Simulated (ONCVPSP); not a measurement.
## Pseudopotential generation for cerium: ONCV, LDA (Perdew-Wang 92), scalar-relativistic.

Ce, optimised norm-conserving Vanderbilt (ONCV), made with ONCVPSP 4.0.1 (LDA (Perdew-Wang 92), scalar-relativistic). Core [Kr] 4d10, reference 4f1 5s2 5p6 5d1 6s1 (charge +1). Waves: 5s+6s: rc 2.10 bohr, ncon 3, nbas 7, qcut 5.5 1/bohr, 2 projectors; 5p: rc 2.35 bohr, ncon 5, nbas 10, qcut 7.3 1/bohr, 2 projectors, debl 3.9 Ha; 5d: rc 0.80 bohr, ncon 4, nbas 8, qcut 12.7 1/bohr, 2 projectors, debl 2.4 Ha; 4f: rc 1.90 bohr, ncon 3, nbas 8, qcut 10.5 1/bohr, 1 projector. Local part: polynomial inside 0.80 bohr (lpopt 5, dvloc0 1 Ha). Core correction: polynomial model core, fcfact 0.75.

All-electron outer shells of the reference configuration (LDA (PZ), scalar-relativistic, ld1.x):

```csv
shell,level (eV),outermost node (bohr),outermost maximum (bohr)
4d,-116.44,0.31,0.66
5s,-46.70,0.75,1.37
5p,-29.25,0.81,1.53
4f,-11.59,–,0.71
5d,-8.75,0.92,2.15
6s,-8.75,1.80,3.50
```

(1) Does this generation succeed?

Answers

(1) No. ONCVPSP 4.0.1 stopped with "oncvpsp: lschvkbb ERROR 3 2 100": the bound-state solver with the separable projectors failed. The 5d radius of 0.80 bohr lies inside the outermost node of the all-electron wave at 0.92 bohr.

Timing: the ONCVPSP run behind this lasted 2.3 s of wall time on one thread (processor not recorded).
